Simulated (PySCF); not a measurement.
Method: PBE-D3(BJ)/def2-TZVP // BP86-D3(BJ)/def2-SVP run with PySCF. Isolated molecules, 0 K electronic values unless said otherwise. One relaxed conformer stands for a flexible species; it need not be the lowest. 

Reference species: [Zr(Cl)4] (neutral, multiplicity 1).

```json
{
 "LUMO": "-3.55 eV",
 "mean_distance_from_the_central_atom_to_its_bonded_neighbours": "2.335 Å",
 "charge on the central atom (Mulliken)": "1.20 e",
 "coordination_number": "4"
}
```

Changed species: [Zr(Cl)2(CH3)2] (2 of 4 Cl replaced by CH3; the reference has 0 of 4 Cl replaced by CH3).

Task: Give the shifts of the LUMO, mean distance from the central atom to its bonded neighbours, charge on the central atom (Mulliken) and coordination number.

Result: the LUMO increases by 0.70 eV, to -2.85 eV; the mean distance from the central atom to its bonded neighbours falls by 0.057 Å, to 2.278 Å; the charge on the central atom (Mulliken) goes up by 0.02 e, to 1.22 e; the coordination number hardly moves.
